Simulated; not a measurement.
`CC[NH][GeH3]`, one more setting.

```yaml
crystal:
  periodic: [false, false, false]
  atoms:
    - {symbol: C, position_ang: [-0.912774, 1.771474, -0.275972]}
    - {symbol: C, position_ang: [-0.259569, 0.593704, 0.419457]}
    - {symbol: N, position_ang: [0.248937, -0.369348, -0.542186]}
    - {symbol: Ge, position_ang: [0.831078, -1.998658, 0.079600]}
    - {symbol: H, position_ang: [-0.187391, 2.309182, -0.893956]}
    - {symbol: H, position_ang: [-1.318747, 2.479844, 0.450363]}
    - {symbol: H, position_ang: [-1.721961, 1.431552, -0.925393]}
    - {symbol: H, position_ang: [-1.003243, 0.084924, 1.043454]}
    - {symbol: H, position_ang: [0.516450, 0.964288, 1.109059]}
    - {symbol: H, position_ang: [0.902711, 0.063160, -1.181909]}
    - {symbol: H, position_ang: [1.380588, -2.774211, -1.126910]}
    - {symbol: H, position_ang: [-0.386637, -2.707552, 0.694736]}
    - {symbol: H, position_ang: [1.931058, -1.882958, 1.164554]}
basis:
  gaussian: {orbitals: cc-pVDZ}
magnetization: {spin_polarized: true, initial_magnetization: 2}
hamiltonian: {xc: {name: PBE0}, dispersion: d4}
output: {forces: true}
```

```sh
$ dft run in.yaml --threads 2 --pin off --events-out ev --progress --plain --max-ram 22528MiB --backend cpu
```

Output, abridged:

```
Functional definition: PBE0
1111 factors; integrals over basis functions are off by at most 8.4e-4 eV
mean field evaluation 1: about -60205.0524 eV, gradient 3.3e1 eV
mean field evaluation 2: about -60200.7818 eV, gradient 4.4e1 eV
mean field evaluation 4: about -60210.7200 eV, gradient 4.3e0 eV
mean field evaluation 8: about -60210.9624 eV, gradient 4.8e-1 eV
mean field evaluation 16: about -60210.9661 eV, gradient 4.2e-3 eV
mean field -60210.96606791 eV, -2212.7121905372 hartree, gradient 6.7e-5 eV, S^2 2.005957; 0 other end points of the search recorded, 0 dependent functions left out
reference -60210.96609975 eV, -2212.7121917072 hartree; 31, 29 occupied and 83, 85 virtual orbitals, 1111 factors
Total energy: -60211.16106655 eV, -2212.7193566048 hartree
Atom 0 at    -0.912774     1.771474    -0.275972 Å, force     0.192713     0.139792    -0.185052 eV/Å
Atom 1 at    -0.259569     0.593704     0.419457 Å, force    -1.633535     0.183684    -0.831258 eV/Å
Atom 2 at     0.248937    -0.369348    -0.542186 Å, force    -1.212399     3.312322     1.559950 eV/Å
Atom 3 at     0.831078    -1.998658     0.079600 Å, force     1.442540    -4.638615     1.352376 eV/Å
Atom 4 at    -0.187391     2.309182    -0.893956 Å, force     0.113237     0.122297    -0.144274 eV/Å
Atom 5 at    -1.318747     2.479844     0.450363 Å, force    -0.172444     0.175994     0.301178 eV/Å
Atom 6 at    -1.721961     1.431552    -0.925393 Å, force    -0.215951    -0.018333    -0.130802 eV/Å
Atom 7 at    -1.003243     0.084924     1.043454 Å, force     0.023884    -0.242016     0.203834 eV/Å
Atom 8 at     0.516450     0.964288     1.109059 Å, force     0.715220    -0.331258    -0.176721 eV/Å
Atom 9 at     0.902711     0.063160    -1.181909 Å, force     0.940409     0.930706    -1.835187 eV/Å
Atom 10 at     1.380588    -2.774211    -1.126910 Å, force    -0.055546     0.151530    -0.028844 eV/Å
Atom 11 at    -0.386637    -2.707552     0.694736 Å, force    -0.060658     0.184977    -0.041577 eV/Å
Atom 12 at     1.931058    -1.882958     1.164554 Å, force    -0.077469     0.028920    -0.043623 eV/Å
Dipole moment:    -0.318374     0.714984     0.026671 e Å
```

Run time 5 s (2 threads of an AMD EPYC 7R13 on a shared host); peak host memory 0.48 GiB.
